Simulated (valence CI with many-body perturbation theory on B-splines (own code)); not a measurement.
**From CI to CI+MBPT in Cm⁵⁶⁺**

Calculated by relativistic CI+MBPT: four valence electrons over a frozen Dirac-Fock core [Kr], radial functions for each j: 9 s, 9 p, 10 d, 8 f, 5 g, 3 h, 1 i, with the one-electron correlation potential Σ1 (screened to all orders), the two-electron term Σ2, the three-electron term Σ3, Breit, model QED; selected single and double excitations, second order for the rest (own B-spline code, finite nucleus).

The last digits are not significant, and no measured levels were compared; by estimate large intervals hold to a few tenths of a per cent, small ones and those within an open d or f shell to about a per cent. The list stops below the first excitations out of the core. Only levels of the ground parity were solved; by the run's estimate the other parity begins above the list, which can be wrong where configurations are misplaced.

Each rung adds one term. CI alone is the Dirac-Coulomb CI over the frozen core; QED comes last and gives the full result, which names the levels. Energies are above (4d3/2^4) J=0 on the same rung, in cm⁻¹.

Levels are named by their leading jj configuration (3d3/2^4 stands for four electrons in 3d with j = 3/2), which in mixed levels can hold well under half, so a name can repeat and another be missing. Letters in brackets count levels of one name in rising energy.

| Level | CI alone | + Σ1 | + Σ2 | + Σ3 | + Breit | Full |
| --- | --- | --- | --- | --- | --- | --- |
| (4d3/2^3 4d5/2) J=1 | 547197 | 548768 | 550052 | 550697 | 540972 | 542348 |
| (4d3/2^3 4d5/2) J=4 | 612242 | 613838 | 611846 | 611562 | 598719 | 600096 |
| (4d3/2^3 4d5/2) J=2 | 625248 | 626852 | 625552 | 625565 | 614455 | 615846 |
| (4d3/2^3 4d5/2) J=3 | 640125 | 641732 | 639312 | 638945 | 627600 | 628986 |
| (4d3/2^2 4d5/2^2) J=2 [a] | 1133870 | 1137000 | 1138820 | 1139450 | 1119870 | 1122610 |
| (4d3/2^2 4d5/2^2) J=0 [a] | 1135010 | 1138150 | 1141370 | 1141240 | 1122340 | 1125090 |
| (4d3/2^2 4d5/2^2) J=4 [a] | 1156960 | 1160120 | 1160410 | 1160760 | 1138750 | 1141510 |
| (4d3/2^2 4d5/2^2) J=3 [a] | 1162560 | 1165720 | 1165860 | 1165880 | 1145100 | 1147850 |
| (4d3/2^2 4d5/2^2) J=5 | 1186430 | 1189600 | 1187640 | 1187480 | 1163950 | 1166700 |
| (4d3/2^2 4d5/2^2) J=6 | 1206210 | 1209390 | 1206070 | 1205980 | 1180390 | 1183140 |
| (4d3/2^2 4d5/2^2) J=1 | 1203880 | 1207050 | 1207080 | 1206860 | 1186780 | 1189530 |
| (4d3/2^2 4d5/2^2) J=3 [b] | 1217840 | 1221000 | 1219510 | 1219090 | 1197580 | 1200330 |
| (4d3/2^2 4d5/2^2) J=4 [b] | 1228180 | 1231360 | 1229400 | 1228190 | 1205130 | 1207890 |
| (4d3/2^2 4d5/2^2) J=2 [b] | 1231210 | 1234370 | 1233280 | 1232890 | 1211530 | 1214290 |
| (4d3/2^2 4d5/2^2) J=2 [c] | 1284740 | 1287900 | 1289160 | 1288230 | 1268290 | 1271040 |
| (4d3/2^2 4d5/2^2) J=4 [c] | 1313130 | 1316300 | 1313240 | 1312220 | 1290690 | 1293450 |
| (4d3/2^2 4d5/2^2) J=2 [d] | 1371640 | 1374830 | 1372440 | 1370510 | 1350580 | 1353350 |
| (4d3/2^2 4d5/2^2) J=0 [b] | 1448240 | 1451440 | 1450770 | 1448400 | 1429970 | 1432750 |

How does the ionisation energy move along the ladder, and which term matters most?

CI alone 3513.7, + Σ1 3516.8, + Σ2 3519.7, + Σ3 3519.6, + Breit 3516.2, + QED 3516.5 eV. The largest step is Breit, -3.4 eV, with Σ1 about as large (3.1). NIST lists 3515 ± 5 eV (theoretical).

Run time: the run behind this took 1.9 min (wall time) on one thread of Arm Neoverse V1. The host was shared with other jobs, which can slow a run.
